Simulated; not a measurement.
Abstraction of H: C2H4Ge + SnH3 → GeH3(CC) + SnH4

Gas-phase species: C2H4Ge `C#[C][GeH3]`, singlet; SnH3 `[SnH3]`, doublet; GeH3(CC), doublet; SnH4 `[SnH4]`, singlet. A radical takes H: the energy is the difference in strength between the C–H bond broken and the Sn–H bond made.

Shapes, held fixed at every level: PBE0-D4/def2-TZVP. Programs: an electronic-structure code. The zero-point and thermal change to 298 K, harmonic and unscaled (PBE0-D4/def2-TZVP), is -7.9 kJ/mol.

**Question.** Estimate ΔH(298 K) of this reaction.

**Answer.** B2PLYP/def2-TZVPP gives ΔH(298 K) = +241.7 kJ/mol; the levels span +184.0 to +252.8. The median of the levels is +239.0. No measured value is set beside it here. Spin contamination: GeH3(CC) (⟨S²⟩ up to 1.14). Open shells run unrestricted. For atoms past krypton def2 sets carry core potentials with scalar relativity. Relativity is left out for Ge. Outer-core shells of Ge, Sn are correlated, in sets that cover them unevenly. Core time is wall time times threads, on shared x86 and Arm servers, and rough.

```json
{"level": "HF/def2-SVP", "kind": "Hartree–Fock", "ΔH(298 K) (kJ/mol)": "+184.0", "core time (sum over the molecules)": "–"}
{"level": "HF/def2-TZVPP", "kind": "Hartree–Fock", "ΔH(298 K) (kJ/mol)": "+187.0", "core time (sum over the molecules)": "–"}
{"level": "SPW92/def2-TZVPP", "kind": "LDA", "ΔH(298 K) (kJ/mol)": "+252.8", "core time (sum over the molecules)": "9 s"}
{"level": "PBE-D4/def2-TZVPP", "kind": "GGA", "ΔH(298 K) (kJ/mol)": "+240.1", "core time (sum over the molecules)": "18 s"}
{"level": "BHLYP-D4/def2-TZVPP", "kind": "global hybrid", "ΔH(298 K) (kJ/mol)": "+238.0", "core time (sum over the molecules)": "26 s"}
{"level": "wB97M-V/def2-TZVPP", "kind": "range-separated hybrid", "ΔH(298 K) (kJ/mol)": "+247.1", "core time (sum over the molecules)": "96 s"}
{"level": "wB97X-V/def2-TZVPP", "kind": "range-separated hybrid", "ΔH(298 K) (kJ/mol)": "+236.9", "core time (sum over the molecules)": "75 s"}
{"level": "B2PLYP/def2-TZVPP", "kind": "double hybrid", "ΔH(298 K) (kJ/mol)": "+241.7", "core time (sum over the molecules)": "29 s"}
```

Cost: 36 timed runs behind this (inputs of 4 to 7 atoms) needed 0.45 s to 1.8 min of wall time each (median 3.3 s), on 2 threads of AMD EPYC 7R13 (where recorded). Of these: PBE-D4/def2-TZVPP single point (4 runs), 0.71 to 5.5 s each; BHLYP-D4/def2-TZVPP single point (4 runs), 0.65 to 9.5 s each; wB97X-V/def2-TZVPP single point (4 runs), 2.5 to 28 s each; wB97M-V/def2-TZVPP single point (4 runs), 3.3 to 34 s each; PBE0-D4/def2-TZVP vibrational analysis (4 runs), 16 to 76 s each. The times give a sense of scale, and aren't a controlled comparison. Some hosts were shared with other jobs. The program was a development build.
